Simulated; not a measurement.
Several starts with the same atoms were relaxed. SiCl(OH). Multiplicity 1 throughout. The labels give the Cl–Si–O angle of the start. All starts are planar: the bent ones have H anti to Cl, and the linear one has H off the Cl–Si–O axis.

A. bent 90
B. bent 120
C. bent 150
D. linear

From which guess does PBE/def2-TZVP, restricted reach the lowest energy?

D (final structure: same bonds, bent, 102°; Cs).

```tsv
	first stationary point	final structure	point group	ΔE (kcal/mol)
A	minimum	same bonds, bent, 99°; against D: another conformation, Cl–Si–O–H torsions 180° against 0°	Cs	2.1
B	minimum	same bonds, bent, 99°; against D: another conformation, Cl–Si–O–H torsions 180° against 0°	Cs	2.1
C	minimum	same bonds, bent, 99°; against D: another conformation, Cl–Si–O–H torsions 180° against 0°	Cs	2.1
D	minimum	same bonds, bent, 102°	Cs	0.0
```

ΔE is the electronic energy of the final structure above the lowest one found. Bonds are judged by distance (1.2 times the sum of covalent radii, 1.32 for bridging hydrogen, 1.5 where pieces are held stiffly; atoms across a flat four-ring of two O, N, S or halogen bridges, and doubly bridged s-block atoms, are not joined). An optimiser finds the nearest stationary point, so a lower structure may exist.
